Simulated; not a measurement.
Bh4+, 103 electrons, occupied as [Rn] 5f14 6d3.

All-electron calculation, Dirac Kohn-Sham, exchange-only B88, spin-unpolarised, spherical densities, finite nucleus; open shells fill j = l - 1/2 first; Fermi nuclear charge, rms radius 5.97 fm (estimated from 0.836 A^(1/3) + 0.57 fm). Program: a radial shooting solver on a logarithmic mesh with Libxc functionals.

Energy parts (eV):
| part | energy |
|---|---|
| total | -1137035.34 |
| kinetic | 1547312.28 |
| electron-nucleus | -3074798.75 |
| Hartree | 407736.23 |
| exchange | -17285.10 |

Orbitals (lengths in bohr, moments of r in powers of bohr; r(max) is where P^2 peaks; r(90%) holds 90 % of the orbital's charge):
| orbital | occ. | eigenvalue (eV) | r(90%) | r(max) | <r^4> |
|---|---|---|---|---|---|
| 1s1/2 | 2 | -169299.0 | 0.0202 | 0.005945 | 8.337e-08 |
| 2s1/2 | 2 | -33675.77 | 0.0706 | 0.03779 | 0.00001033 |
| 2p1/2 | 2 | -32736.97 | 0.0600 | 0.02538 | 5.526e-06 |
| 2p3/2 | 4 | -24344.72 | 0.0767 | 0.03651 | 0.00001445 |
| 3s1/2 | 2 | -8926.892 | 0.172 | 0.1081 | 0.0003693 |
| 3p1/2 | 2 | -8475.162 | 0.164 | 0.09874 | 0.0003014 |
| 3p3/2 | 4 | -6467.603 | 0.195 | 0.1204 | 0.0006032 |
| 3d3/2 | 4 | -5758.625 | 0.173 | 0.09141 | 0.0003668 |
| 3d5/2 | 6 | -5396.232 | 0.181 | 0.09684 | 0.0004400 |
| 4s1/2 | 2 | -2504.225 | 0.357 | 0.2393 | 0.007021 |
| 4p1/2 | 2 | -2287.092 | 0.355 | 0.2338 | 0.006841 |
| 4p3/2 | 4 | -1725.931 | 0.412 | 0.2740 | 0.01250 |
| 4d3/2 | 4 | -1386.106 | 0.411 | 0.2601 | 0.01207 |
| 4d5/2 | 6 | -1291.226 | 0.426 | 0.2707 | 0.01404 |
| 4f5/2 | 6 | -843.9528 | 0.412 | 0.2230 | 0.01203 |
| 4f7/2 | 8 | -816.6024 | 0.419 | 0.2275 | 0.01291 |
| 5s1/2 | 2 | -643.2360 | 0.700 | 0.4804 | 0.1066 |
| 5p1/2 | 2 | -549.0589 | 0.721 | 0.4866 | 0.1189 |
| 5p3/2 | 4 | -394.6638 | 0.839 | 0.5640 | 0.2190 |
| 5d3/2 | 4 | -257.2097 | 0.917 | 0.5882 | 0.3087 |
| 5d5/2 | 6 | -234.8475 | 0.956 | 0.6111 | 0.3649 |
| 5f5/2 | 6 | -77.3954 | 1.26 | 0.6804 | 1.112 |
| 5f7/2 | 8 | -73.2944 | 1.29 | 0.6945 | 1.245 |
| 6s1/2 | 2 | -136.1753 | 1.49 | 0.9779 | 2.166 |
| 6p1/2 | 2 | -104.9683 | 1.63 | 1.039 | 3.078 |
| 6p3/2 | 4 | -76.7760 | 1.97 | 1.241 | 6.560 |
| 6d3/2 | 3 | -41.9919 | 2.63 | 1.535 | 20.44 |
| 6d5/2 | 0 | -39.6802 | 2.76 | 1.615 | 24.73 |

The highest occupied level is 6d3/2 at -41.992 eV. Summed over all electrons, <r^2> = 46.80 bohr^2, which gives a Langevin (diamagnetic) susceptibility term of -37.1 x 10^-6 cm^3/mol.

The calculation behind this took 0.21 s of wall time on one thread (processor not recorded).
